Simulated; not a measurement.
C10H24HfN4⁻, that is cis-HfMe2(amdMe)2 with one electron more. The state is a doublet with charge -1. Geometry PBE-D4/def2-SVP; atoms count from 1.

```xyz
39

Hf   -0.541   -0.461    0.769
C    -0.240    0.150    2.988
H     0.300    1.119    3.114
H     0.342   -0.610    3.566
H    -1.212    0.266    3.531
C    -1.787   -2.350    1.213
H    -2.740   -2.117    1.745
H    -1.217   -3.049    1.874
H    -2.066   -2.934    0.304
N     1.580    0.214    0.238
C     2.474    1.303    0.489
C     1.991   -0.975   -0.249
C     3.379   -1.278   -0.745
N     0.991   -1.890   -0.158
C     1.092   -3.190   -0.747
H     3.310    1.054    1.195
H     1.910    2.144    0.944
H     2.959    1.710   -0.437
H     3.995   -1.819    0.019
H     3.928   -0.351   -1.006
H     3.360   -1.933   -1.643
H     0.198   -3.788   -0.474
H     1.987   -3.776   -0.411
H     1.137   -3.179   -1.872
N    -1.766    1.402    0.571
C    -2.328    2.474    1.337
C    -1.749    1.422   -0.798
C    -1.894    2.669   -1.619
N    -1.215    0.257   -1.255
C    -0.824    0.079   -2.620
H    -1.834    3.466    1.163
H    -2.218    2.250    2.418
H    -3.424    2.636    1.147
H    -0.938    3.266   -1.650
H    -2.671    3.346   -1.208
H    -2.158    2.440   -2.671
H    -0.425   -0.948   -2.758
H    -0.016    0.781   -2.955
H    -1.669    0.200   -3.350
```

In the def2 sets Hf takes a core potential; there is no spin–orbit coupling. Single mean-field runs in def2-TZVP are fitted with def2-universal-jkfit. The highest occupied level of the relaxed charge -1 doublet lies above zero (up to 1.61 eV). By energy differences, losing it releases 0.68 eV (each at its own geometry, to the charge 0 singlet, at PBE0-D4/def2-TZVP). No other spin state of charge -1 was run. The name describes the singlet; other states may take another shape.

Question: Estimate the Mulliken populations of the heavy atoms from the PBE0/def2-TZVP orbitals of the program.

Answer: 
```tsv
atom	charge (e)	spin (α − β)	d electrons
Hf1	1.28	0.45	1.73
C2	-0.87	-0.01	–
C6	-0.88	-0.01	–
N10	-0.33	-0.04	–
C11	-0.31	0.00	–
C12	0.31	0.18	–
C13	-0.46	-0.03	–
N14	-0.37	0.01	–
C15	-0.33	0.00	–
N25	-0.35	0.01	–
C26	-0.32	-0.01	–
C27	0.23	0.35	–
C28	-0.38	-0.09	–
N29	-0.34	-0.01	–
C30	-0.30	0.00	–
```
Mulliken values and Mayer orders depend strongly on the basis.

Question: Where does the spin sit?

Answer: Summed by element: Hf 0.45, C 0.38, H 0.20, N -0.03, of 1 unpaired in all. Largest on single atoms: Hf1 0.45, C27 0.35, C12 0.18.

Question: And the Mayer bond orders between bonded heavy atoms (over 0.3)?

Answer: Hf1–C2 0.63 (2.32 Å); Hf1–C6 0.65 (2.31 Å); Hf1–N10 0.60 (2.29 Å); Hf1–N14 0.55 (2.29 Å); Hf1–N25 0.69 (2.24 Å); Hf1–N29 0.71 (2.25 Å); N10–C11 0.99 (1.43 Å); N10–C12 1.35 (1.35 Å); C12–C13 0.97 (1.50 Å); C12–N14 1.28 (1.36 Å); N14–C15 1.01 (1.43 Å); N25–C26 1.00 (1.43 Å); N25–C27 1.21 (1.37 Å); C27–C28 0.95 (1.50 Å); C27–N29 1.25 (1.36 Å); N29–C30 1.01 (1.43 Å).
